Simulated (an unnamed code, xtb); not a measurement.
Ranking isomers of CH5NSZn

7 gas-phase structures of CH5NSZn, found in a search over its isomers (lower ones may exist). Each was relaxed with GFN2-xTB; where two conformers were screened, the lower at r2SCAN-D4/def2-SVP is listed:

A. a singlet given by its coordinates
B. `CN[S][ZnH]`, a singlet
C. `C[NH][Zn][SH]`, a singlet
D. a singlet given by its coordinates
E. `N[CH2][Zn][SH]`, a singlet
F. `C[S][Zn][NH2]`, a singlet
G. `NC[S][ZnH]`, a singlet

A (Å):

```xyz
9

C    -0.0086   -0.2580    1.0115
N    -0.6299   -1.5796    1.1714
S    -1.1907    0.8469    0.1797
Zn   -2.7016   -0.7014    0.8421
H     0.9095   -0.2886    0.4161
H     0.2163    0.1601    1.9939
H    -0.4473   -2.1273    0.3307
H    -0.1982   -2.0859    1.9437
H    -3.9876   -1.4394    1.0647
```

Close contacts (Å): C1–N2 1.47, C1–S3 1.82, N2–Zn4 2.27, S3–Zn4 2.26, C1–H5 1.09, C1–H6 1.09, N2–H7 1.02, N2–H8 1.02, Zn4–H9 1.50.

D (Å):

```xyz
9

C     0.5351    0.2630   -0.9037
N    -0.4951    0.5976    0.0684
S    -2.0091    1.1141   -0.6954
Zn   -1.1970    2.9468    0.2680
H     1.4340   -0.0336   -0.3626
H     0.2386   -0.5450   -1.5812
H     0.7541    1.1532   -1.4961
H    -0.7221   -0.2388    0.6027
H    -0.0725    3.5144    1.0718
```

Close contacts (Å): C1–N2 1.46, N2–S3 1.77, N2–Zn4 2.46, S3–Zn4 2.22, C1–H5 1.09, C1–H6 1.10, C1–H7 1.09, N2–H8 1.02, Zn4–H9 1.49.

Q: Which do you expect lowest at r2SCAN-D4/def2-SVP, and how would the others follow?

A: Calculated order at r2SCAN-D4/def2-SVP: A (0.0), F (0.1), C (3.5), G (9.8), E (17.7), D (26.3), B (30.2) kcal/mol. Less than 1 kcal/mol parts A and F, so the order within that pair means little. CCSD(T)/def2-SVP + ΔMP2/def2-TZVPP after further relaxation puts F lowest instead.

Energies above the lowest of each column, in kcal/mol; the last columns are at B3LYP-D3(BJ)/def2-SVP geometries and were run for some of them only (a dash: not run or not comparable):

```tsv
structure	GFN2-xTB	HF/STO-3G	r2SCAN-D4/def2-SVP	B3LYP-D3(BJ)/def2-SVP	CCSD(T)/def2-SVP + ΔMP2/def2-TZVPP
A	0.0	67.7	0.0	4.6	11.5
F	20.9	0.9	0.1	0.0	0.0
C	15.7	0.0	3.5	1.2	4.5
G	10.1	78.1	9.8	12.5	–
E	23.8	24.2	17.7	–	–
D	10.6	35.8	26.3	–	–
B	16.1	51.6	30.2	–	–
```

CCSD(T)/def2-SVP + ΔMP2/def2-TZVPP puts F lowest of those it was run on; GFN2-xTB picks A, HF/STO-3G picks C. CCSD(T)/def2-SVP + ΔMP2/def2-TZVPP orders those it was run on as F (0.0), C (4.5), A (11.5) kcal/mol. Some further structures that were screened fall inside this span and aren't listed. Flexible structures stand in one conformer each, not always the lowest. Frequencies (B3LYP-D3(BJ)/def2-SVP) were run for A, C, F alone. The ΔMP2 step shifts differences by up to 8.5 kcal/mol, which makes them less sure. ΔMP2 is the change of the MP2 energy from the smaller to the larger basis.

Over these structures GFN2-xTB departs from r2SCAN-D4/def2-SVP by 10.0 kcal/mol on average once a common shift is removed. The r2SCAN-D4/def2-SVP energy: about 1.8 s on a shared host (unnamed code).

Hardware for the timed runs behind this: 2 threads of Arm Neoverse V2. The machines were shared with other jobs. The unnamed code was a development build.
